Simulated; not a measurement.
Results of a calculation; reference values are marked as such.
Cd3+, configuration [Kr] 4d9.

Level of theory: Dirac Kohn-Sham, PBE, spin-unpolarised, spherical densities, finite nucleus; open shells fill j = l - 1/2 first; Fermi nuclear charge, rms radius 4.6087 fm (a radial shooting solver on a logarithmic mesh with Libxc functionals).

Energy parts (eV):
total: -152208.332
kinetic: 159604.987
electron-nucleus: -367695.560
Hartree: 60063.072
exchange-correlation: -4180.830

Orbitals (lengths in bohr, moments of r in powers of bohr; <r^-3> diverges for s and p1/2):
1s1/2: occ. 2; eigenvalue (eV) -26544.31; <r^2> 0.001250; small-component weight 3.10e-02
2s1/2: occ. 2; eigenvalue (eV) -3970.510; <r^2> 0.02037; small-component weight 6.51e-03
2p1/2: occ. 2; eigenvalue (eV) -3698.868; <r^2> 0.01520; small-component weight 6.52e-03
2p3/2: occ. 4; eigenvalue (eV) -3506.405; <r^2> 0.01652; <r^-3> 3751; small-component weight 6.25e-03
3s1/2: occ. 2; eigenvalue (eV) -769.3304; <r^2> 0.1467; small-component weight 1.85e-03
3p1/2: occ. 2; eigenvalue (eV) -660.4635; <r^2> 0.1420; small-component weight 1.79e-03
3p3/2: occ. 4; eigenvalue (eV) -626.0859; <r^2> 0.1508; <r^-3> 681.8; small-component weight 1.72e-03
3d3/2: occ. 4; eigenvalue (eV) -433.4504; <r^2> 0.1317; <r^-3> 105.6; small-component weight 1.60e-03
3d5/2: occ. 6; eigenvalue (eV) -426.4643; <r^2> 0.1344; <r^-3> 99.11; small-component weight 1.58e-03
4s1/2: occ. 2; eigenvalue (eV) -141.3211; <r^2> 0.8686; small-component weight 4.80e-04
4p1/2: occ. 2; eigenvalue (eV) -106.2674; <r^2> 0.9938; small-component weight 4.23e-04
4p3/2: occ. 4; eigenvalue (eV) -100.3640; <r^2> 1.058; <r^-3> 117.1; small-component weight 4.02e-04
4d3/2: occ. 4; eigenvalue (eV) -46.2534; <r^2> 1.674; <r^-3> 11.99; small-component weight 2.67e-04
4d5/2: occ. 5; eigenvalue (eV) -45.4806; <r^2> 1.713; <r^-3> 11.14; small-component weight 2.62e-04
5s1/2: occ. 0; eigenvalue (eV) -32.2478; <r^2> 5.804; small-component weight 8.34e-05
5p1/2: occ. 0; eigenvalue (eV) -24.6711; <r^2> 7.680; small-component weight 6.40e-05
5p3/2: occ. 0; eigenvalue (eV) -23.9838; <r^2> 8.067; <r^-3> 13.77; small-component weight 6.15e-05

The highest occupied level is 4d5/2 at -45.481 eV. The density falls to 0.001 e/bohr^3 at r = 3.03 bohr. The electron density at the nucleus is 1.595e+05 e/bohr^3. Summed over all electrons, <r^2> = 25.87 bohr^2, which gives a Langevin (diamagnetic) susceptibility term of -20.5 x 10^-6 cm^3/mol. For comparison, the ionisation energy in NIST's Atomic Spectra Database is 51 eV (theoretical). In exact Kohn-Sham theory the highest level is minus the ionisation energy, but local and semilocal functionals leave it too shallow, through self-interaction and a potential that decays too fast; potentials with the right tail come closer.

Beside tabulated values, note that spin-unpolarised runs miss the spin-polarisation part of the exchange energy of open shells.

Time and hardware: the calculation behind this took 0.11 s of wall time on one thread of Arm Neoverse V2. The host was shared with other jobs, which can slow a run.
